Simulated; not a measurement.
Reactions of C$_{2}$H$_{7}$NZn (`C[N](C)[ZnH]`).

Program: an electronic-structure code. Geometries: PBE0-D4/def2-TZVP. ΔE: electronic, gas phase. CCSD(T)/CBS adds triple-zeta CCSD(T) − MP2 to the extrapolated MP2 energy (def2 sets, frozen cores). This one scheme is used for every species, atoms too. Functionals use def2-TZVPP. B3LYP here is the variant with VWN-RPA as its local correlation; programs differ in this. Open shells (•) are unrestricted, without spin–orbit coupling. Spin–orbit coupling would lower the free atoms: a little for C. For Br, Ga outer-core shells are correlated without core-valence functions, so the limit isn't a true one: a few kJ/mol of doubt a bond, and 10 to 20 or more in all where bonds break to atoms. Scalar relativity is left out up to krypton. Each species was taken in one conformer, which may not be the lowest.

| reaction | CCSD(T)/CBS(def2) (kJ/mol) |
| --- | --- |
| `C[N](C)[ZnH]` → 2 C• + 7 H• + N• + Zn (atom) | ? |
| `C[N](C)[ZnH]` + `[SH][GaH2]` → `[ZnH][S][GaH2]` + `CNC` | -100 |
| `C[N](C)[ZnH]` + `O[SiH3]` → `[SiH3][O][ZnH]` + `CNC` | -67 |
| `C[N](C)[ZnH]` → `[CH2]` (triplet) + `C[NH][ZnH]` | ? |
| `C[N](C)[ZnH]` + `BC#C` → `C#C[BH][ZnH]` + `CNC` | 28 |
| `C[N](C)[ZnH]` → `[ZnH2]` + `C=NC` | 126 |
| `C[N](C)[ZnH]` + `O[SiH2]F` → `F[SiH2][O][ZnH]` + `CNC` | -74 |
| `C[N](C)[ZnH]` + HBr → `[ZnH][Br]` + `CNC` | -151 |
| `C[N](C)[ZnH]` + `OC(F)F` → `FC(F)[O][ZnH]` + `CNC` | -66 |
| `C[N](C)[ZnH]` + `OC1=NCN1` → `CN1CN=C1O` + `C[NH][ZnH]` | ? |

(1) Fill in the missing values. (Estimate.)

Largest T1 diagnostic: 0.017, for Zn (atom).

Answers

(1) The program gave: `C[N](C)[ZnH]` → 2 C• + 7 H• + N• + Zn (atom): +3615.8 kJ/mol; `C[N](C)[ZnH]` → `[CH2]` (triplet) + `C[NH][ZnH]`: +405.5 kJ/mol; `C[N](C)[ZnH]` + `OC1=NCN1` → `CN1CN=C1O` + `C[NH][ZnH]`: -11.3 kJ/mol.

Wall times of runs on species here (2 to 12 atoms): PBE0-D4/def2-TZVPP single point (20 runs), 0.5 to 4.7 s each; PBE0-D4/def2-TZVP relaxation (20 runs), 2.4 to 49 s each; CCSD(T)/def2-TZVPP single point (11 runs), 0.89 s to 3.2 min each; PBE0-D4/def2-TZVP vibrational analysis (18 runs), 1.9 s to 2.9 min each. They ran on 2 to 4 threads of various AMD EPYC, Arm Neoverse and Intel Xeon processors (where recorded). Some hosts were shared with other jobs. The program was a development build.
